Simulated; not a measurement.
C2H7ClFN2Ta, SMILES `C[N](C)[Ta](=[NH])([F])[Cl]`. Total charge 0; spin multiplicity 1. Ta takes the def2 core potential.

Cartesian coordinates in Å:
```
C -0.751 0.912 1.229
N 0.061 0.113 0.324
C 1.360 -0.201 0.876
Ta -0.771 -0.353 -1.384
N 0.436 -1.354 -2.186
F -2.370 -1.308 -1.045
Cl -1.181 1.602 -2.579
H -1.734 1.132 0.796
H -0.268 1.873 1.443
H -0.919 0.385 2.175
H 1.928 -0.804 0.171
H 1.922 0.717 1.089
H 1.258 -0.756 1.817
H 1.030 -1.959 -2.727
```

Problem. List the harmonic frequencies (cm⁻¹, unscaled) at PBE0-D4/def2-TZVP. (An estimate is asked.)

Solution. The calculation gave: 74, 87, 123, 138, 187, 201, 222, 231, 260, 321, 326, 386, 515, 571, 614, 649, 990, 1005, 1080, 1099, 1155, 1200, 1304, 1435, 1458, 1463, 1483, 1489, 1511, 3004, 3008, 3058, 3074, 3079, 3163, 3683.

Problem. Is this a minimum?

Solution. Yes, all 36 modes are real.

Problem. Give the ideal-gas thermochemistry at 298.15 K and 1 bar (rigid rotor, harmonic oscillator; point group C1, symmetry number 1).

Solution. Zero-point energy 261.1 kJ/mol; H(298) − E = 290.8 kJ/mol; entropy 427.0 J/(mol·K), of which translation 179.8, rotation 123.6, vibration 123.7; G(298) − E = 163.5 kJ/mol. Modes under 100 cm⁻¹ are hindered rotations or soft bends, so the harmonic entropy is rough.

Problem. Rotational constants (cm⁻¹)?

Solution. 0.05551, 0.03757, 0.03285.

Wall times of runs on this molecule (14 atoms): PBE0-D4/def2-TZVP relaxation, 23 s; PBE0-D4/def2-TZVP vibrational analysis, 3.4 min. They ran on one NVIDIA H100 GPU, with 3 threads (processor not recorded). Some GPUs were shared, so the times are rough. The program was a development build.
